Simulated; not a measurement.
Reaction (formal exchange of groups at a C–C bond): `BCCCl` + `CSC=O` → `CSC(=O)CCl` + `BC`

Calculated with an electronic-structure code (gas phase, PBE0-D4/def2-TZVP geometries, no zero-point term in ΔE). CBS: MP2 limit from def2 TZ/QZ plus the TZ coupled-cluster correction, frozen cores. This one scheme is used for every species. Functionals use def2-TZVPP. Each species was taken in one conformer, which may not be the lowest.

```
     species  B2PLYP energy (Eh)
     `BCCCl`          -564.66436
     `CSC=O`          -551.86102
`CSC(=O)CCl`         -1050.63930
        `BC`           -65.89084
```

(1) Work out ΔE.

Largest T1 diagnostic among the species: 0.016.

Answers

(1) ΔE = (-1050.63930) + (-65.89084) − (-564.66436) − (-551.86102) = -0.00476 Eh = -3.0 kcal/mol. CCSD(T)/CBS gives -3.0 kcal/mol.

Leaving LDA and LC-ωPBE aside and taking each functional with its dispersion term where it has one, the values, not all of them listed here, spread over 0.8 kcal/mol, from B97M-V to ωB97X-V. In def2-TZVPP, CCSD(T) changes the Hartree–Fock value by −1.4 kcal/mol (the triples alone add −0.4 kcal/mol) and MP2 changes it by −1.9 kcal/mol.

Wall times of runs on species here (7 to 11 atoms): LC-wPBE/def2-TZVPP single point (4 runs), 1.5 to 2.8 s each; PBE0-D4/def2-TZVP vibrational analysis (4 runs), 38 s to 3.3 min each. They ran on 2 to 4 threads of Arm Neoverse V1 or Arm Neoverse V2 (where recorded). Some hosts were shared, so the times are rough. The program was a development build.
